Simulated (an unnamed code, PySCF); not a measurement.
Energy difference 2 R1 → P1, each structure at its B3LYP-D3(BJ)/def2-TZVP stationary point, reached from a drawn start (curvature not checked).
R1: Cl2Zn (SMILES [Cl][Zn][Cl]), charge 0, multiplicity 1.
P1: Cl4Zn2 (SMILES [Cl][Zn]1<-[Cl][Zn]([Cl])<-[Cl]1), charge 0, multiplicity 1.

P less R. No zero-point or thermal terms; no spin–orbit coupling. One arrangement of each flexible species, with no search for the lowest.

Correlated levels freeze the cores. CBS: X⁻³ extrapolation of the correlation energy, Hartree–Fock from the larger set.

Codes used: unnamed code (Gaussian orbitals); PySCF for the D3/D4 terms. Each number belongs to the level named beside it.

Task: Estimate the reaction energy that B2PLYP-D4/def2-TZVPP returns for this input.

Result: -22.0 kcal/mol

Task: Estimate the reaction energy that MP2/CBS(def2-TZVPP, def2-QZVPP) + ΔCCSD(T)/def2-TZVPP returns for this input.

Result: -24.6 kcal/mol

Task: What reaction energy does HF/def2-QZVPP give?

Result: -19.7 kcal/mol

The unnamed code is a program for electronic structure.
